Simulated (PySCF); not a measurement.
Precursor series Zr OCH3-Br. All species are isolated molecules in the gas phase. One relaxed conformer stands for each flexible species; it need not be the lowest.

All values below come from PBE-D3(BJ)/def2-TZVP // r2SCAN-D4/def2-SVP (PySCF). All candidates: neutral, multiplicity 1. 

| Quantity | Result |
|---|---|
| HOMO | -7.25 eV |
| HOMO–LUMO gap | 4.38 eV |
| LUMO | -2.87 eV |

Q: Name which member has these values.
A. [Zr(OCH3)3(Br)]
B. [Zr(OCH3)(Br)3]
C. [Zr(OCH3)4]
D. [Zr(Br)4]

A: B, [Zr(OCH3)(Br)3]. The others give [Zr(OCH3)3(Br)]: -6.45 eV, 5.36 eV, -1.09 eV; [Zr(OCH3)4]: -6.00 eV, 5.47 eV, -0.53 eV; [Zr(Br)4]: -7.66 eV, 4.05 eV, -3.61 eV
